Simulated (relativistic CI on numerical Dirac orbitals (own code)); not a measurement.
# Line list: Forbidden lines, Sg XXXVII

Method of calculation: Dirac-Coulomb-Breit CI, KLI orbitals optimised for each configuration, model QED (radiative potential, 1s self-energy scaled to tabulated hydrogen-like ionisation energies), unscaled Slater integrals (own radial code, finite nucleus).

Configurations in the expansion (outside the closed core [Kr] 4d10 4f14): 5s2 5p6 5d2, 5s2 5p6 5d 5f, 5s2 5p5 5d3, 5s2 5p6 5d 5g, 5s2 5p6 5d 6s, 5s2 5p5 5d2 5f, 5s 5p6 5d3, 5s2 5p6 5f 6s, 5s2 5p6 5d 6p, 5s2 5p5 5d2 5g, 5s 5p6 5d2 5f, 5s2 5p6 5f 5g, 5s2 5p6 6s 6p, 5s2 5p6 5d 6d, 5s2 5p5 5d2 6s, 5s 5p6 5d2 5g, 5s2 5p6 5g 6p, 5s2 5p6 5d 6f, 5s2 5p5 5d2 6p, 5s2 5p6 5d 7s, 5s2 5p6 5f2, 5s2 5p5 5f3, 5s2 5p6 5g2, 5s2 5p5 5f 5g2, 5s2 5p6 6s2, 5s2 5p5 5f 6s2, 5p6 5d4, 5p5 5d5, 5p5 5d4 5f, 5s2 5p6 5f 6p, 5s2 5p5 5f2 6p, 5s2 5p6 5g 6s, 5s2 5p5 5f 5g 6s, 5s2 5p6 6p2, 5s2 5p5 5f 6p2. Double excitations out of closed p, d and f shells are left out; levels of such configurations are missing from the list, as are those of other unlisted configurations, and high levels can miss mixing partners. These lack a partner that the ground configuration has and come out too high: 5s2 5p5 5d2 5g, 5s 5p6 5d2 5f, 5s2 5p5 5d2 6s, 5s 5p6 5d2 5g, 5s2 5p5 5d2 6p.

```
λ vac (nm)                 Lower                     Upper  Type   A (s⁻¹)        gf  Branching (%)
    4.4890  5s2 5p6 5d2 3F_3 [3]  5s2 5p6 5d 6s 1D_2 [105]    E2  5.65e+07  8.53e-05            7.2
    4.5111  5s2 5p6 5d2 3F_3 [3]  5s2 5p6 5d 6s 3D_3 [104]    E2  6.54e+07  1.40e-04           10.1
    4.5207  5s2 5p6 5d2 3F_2 [1]  5s2 5p6 5d 6s 3D_2 [103]    E2  1.41e+08  2.16e-04           23.0
    4.5330  5s2 5p6 5d2 3F_2 [1]  5s2 5p6 5d 6s 3D_1 [102]    E2  1.20e+08  1.11e-04           26.3
    4.5384  5s2 5p6 5d2 3P_2 [4]  5s2 5p6 5d 6s 1D_2 [105]    E2  2.59e+07  3.99e-05            3.3
    4.5589  5s2 5p6 5d2 1G_4 [6]  5s2 5p6 5d 6s 1D_2 [105]    E2  1.11e+08  1.72e-04           14.2
    4.5610  5s2 5p6 5d2 3P_2 [4]  5s2 5p6 5d 6s 3D_3 [104]    E2  5.53e+07  1.21e-04            8.6
    4.5790  5s2 5p6 5d2 3P_1 [5]  5s2 5p6 5d 6s 3D_3 [104]    E2  3.90e+07  8.59e-05            6.0
    4.5817  5s2 5p6 5d2 1G_4 [6]  5s2 5p6 5d 6s 3D_3 [104]    E2  6.06e+07  1.33e-04            9.4
    4.6363  5s2 5p6 5d2 3P_0 [2]  5s2 5p6 5d 6s 3D_2 [103]    E2  3.71e+07  5.97e-05            6.1
    5.0338  5s2 5p6 5d2 3F_3 [3]  5s2 5p6 5d 6s 3D_2 [103]    E2  6.88e+07  1.31e-04           11.2
    5.0447  5s2 5p6 5d2 3F_4 [7]  5s2 5p6 5d 6s 1D_2 [105]    E2  1.06e+08  2.03e-04           13.6
    5.0491  5s2 5p6 5d2 3F_3 [3]  5s2 5p6 5d 6s 3D_1 [102]    E2  7.16e+07  8.21e-05           15.7
    5.0726  5s2 5p6 5d2 3F_4 [7]  5s2 5p6 5d 6s 3D_3 [104]    E2  1.18e+08  3.18e-04           18.2
    5.0945  5s2 5p6 5d2 1D_2 [8]  5s2 5p6 5d 6s 1D_2 [105]    E2  1.12e+08  2.17e-04           14.3
    5.0961  5s2 5p6 5d2 3P_2 [4]  5s2 5p6 5d 6s 3D_2 [103]    E2  2.43e+07  4.73e-05            4.0
    5.1117  5s2 5p6 5d2 3P_2 [4]  5s2 5p6 5d 6s 3D_1 [102]    E2  7.59e+07  8.92e-05           16.6
    5.1219  5s2 5p6 5d2 1G_4 [6]  5s2 5p6 5d 6s 3D_2 [103]    E2  1.21e+08  2.38e-04           19.8
    5.1229  5s2 5p6 5d2 1D_2 [8]  5s2 5p6 5d 6s 3D_3 [104]    E2  2.08e+07  5.72e-05            3.2
    5.1344  5s2 5p6 5d2 3P_1 [5]  5s2 5p6 5d 6s 3D_1 [102]    E2  6.21e+07  7.36e-05           13.6
```

Terms are leading LS components. Brackets give the number of a level in order of energy, since labels repeat. The list gives strong lines, with weight on those to low levels, among the lowest 400 of 6593 levels, so that lines to higher ones, which can be the strongest, are missing. Levels whose partners in the same complex of configurations lie outside the list can be far off, and so can their lines. Rates are taken at the computed energies, electric ones in the length gauge.

At this charge energies of transitions that change n are usually good to better than 1 %, and those within a shell (Δn = 0) to a few per cent. Terms inside the open d or f shell come out 10 to 20 % too wide with unscaled integrals.

LS names give the leading component of a level, which can be under half, so a name can repeat, a term be missing and a line seem to break the LS rules.

Timing: the run behind this needed 14 s of wall time on one thread of Intel Xeon Platinum 8259CL (Skylake/Cascade Lake). The host was shared, so the time is rough.
